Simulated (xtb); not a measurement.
CH3Si, charge +1, singlet, at a GFN2-xTB geometry (a state made from the parent by changing its charge). Base run: xtb with GFN1-xTB.

xtb was given this input:
```
$ xtb mol.xyz --gfn 1 --chrg 1 --uhf 0 --json

# file mol.xyz
5

C     -1.08417464     0.00728085    -0.00679304
Si     0.78388073    -0.00526421     0.00491151
H     -1.48875612    -0.60148259    -0.82507737
H     -1.48220116     1.02217807    -0.13099801
H     -1.49832506    -0.39068170     0.92807251
```

Each row names what was changed in the base input (with any setting that the change needs).

| change | ΔE vs base (eV) | SCF cycles |
|---|---|---|
| base | 0.00 | 10 |
| charge = 0; multiplicity = 2 | -10.45 | 8 |
| charge = 2; multiplicity = 4 | 28.38 | 10 |
| charge = 1; multiplicity = 5 | 12.20 | 17 |
| charge = 1; multiplicity = 3 | 3.57 | 8 |
| charge = 3; multiplicity = 1 | 50.88 | 11 |
| charge = 2; multiplicity = 2 | 21.25 | 11 |

All states are at the same geometry, so the differences are vertical. In GFN-xTB differences between charges lack an empirical shift and aren't ionisation energies, and spin states lack spin polarisation.
